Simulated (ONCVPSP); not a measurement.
**PBEsol ONCV dataset for Sm (Z = 62), scalar-relativistic all-electron reference.**

The input file (ONCVPSP 4.0.1):

```
# ATOM AND REFERENCE CONFIGURATION
# atsym  z   nc   nv     iexc    psfile
  Sm 62.00    9    4  -116133      upf
#
#   n    l    f
    1    0    2.00
    2    0    2.00
    2    1    6.00
    3    0    2.00
    3    1    6.00
    3    2   10.00
    4    0    2.00
    4    1    6.00
    4    2   10.00
    4    3    6.00
    5    0    2.00
    5    1    6.00
    6    0    2.00
#
# PSEUDOPOTENTIAL AND OPTIMIZATION
# lmax
    3
#
#   l,   rc,      ep,       ncon, nbas, qcut
    0    2.45    0.00    4    7    4.20
    1    2.30    0.00    4    9    4.70
    2    2.50    0.43    4    7    3.30
    3    1.55    0.00    4    8   13.40
#
# LOCAL POTENTIAL
# lloc, lpopt,  rc(5),   dvloc0
    4    5    1.20    0.00
#
# VANDERBILT-KLEINMAN-BYLANDER PROJECTORs
# l, nproj, debl
    0    2    2.00
    1    2    1.80
    2    3    2.20
    3    2    3.10
#
# MODEL CORE CHARGE
# icmod, fcfact, rcfact
    3    5.50    1.15
#
# LOG DERIVATIVE ANALYSIS
# epsh1, epsh2, depsh
   -3.00    5.00    0.02
#
# OUTPUT GRID
# rlmax, drl
    6.00    0.01
#
# TEST CONFIGURATIONS
# ncnf
    4
# nvcnf
#   n    l    f
    4
    4    3    6.00
    5    0    2.00
    5    1    6.00
    6    0    1.00
#
    4
    4    3    6.00
    5    0    2.00
    5    1    6.00
    6    0    0.00
#
    4
    4    3    5.00
    5    0    2.00
    5    1    6.00
    6    0    0.00
#
    5
    4    3    6.00
    5    0    2.00
    5    1    6.00
    6    0    1.00
    6    1    1.00
#
```

Command:

```bash
oncvpsp.x < Sm.dat > Sm.out
```

The program printed (shortened: citation, most of the input echo, consistency checks and plot data are left out):

```
[... start of the log left out ...]
    Energy error per electron        Cutoff
         Ha          eV             Ha
         0.01000     0.27211        6.85
         0.00100     0.02721       12.88
         0.00010     0.00272       23.19
         0.00001     0.00027       29.06

Calculating optimized projector #   3

 for l=   2

    Fraction of norm inside rc  0.191240
    Optimizing pswf for qcut=   3.29 a_B^-1,  ecut=   5.43 Ha
    Residual kinetic energy error=  9.48D-01 Ha

    Energy error per electron        Cutoff
         Ha          eV             Ha
         0.01000     0.27211        8.83
         0.00100     0.02721       10.65
         0.00010     0.00272       28.83
         0.00001     0.00027       44.36

   Wellstate for l =  3  n =  6
     eigenvalue =   3.0078
     asymptotic potential =   3.5078
     half-point radius =  3.0475

Calculating optimized projector #   1

 for l=   3

    Fraction of norm inside rc  0.849479
    Optimizing pswf for qcut=  13.39 a_B^-1,  ecut=  89.61 Ha
    Residual kinetic energy error=  2.69D-05 Ha
 ERROR pspot:  first pseudo wave function has node,          program will stop
 ERROR pspot: try changing psp parameters for this l
```

The run stopped because the optimised pseudo-wave of the first projector has a node, so the radial equation cannot be inverted for a potential.

The run took about 2.4 s on one core of a shared server CPU.
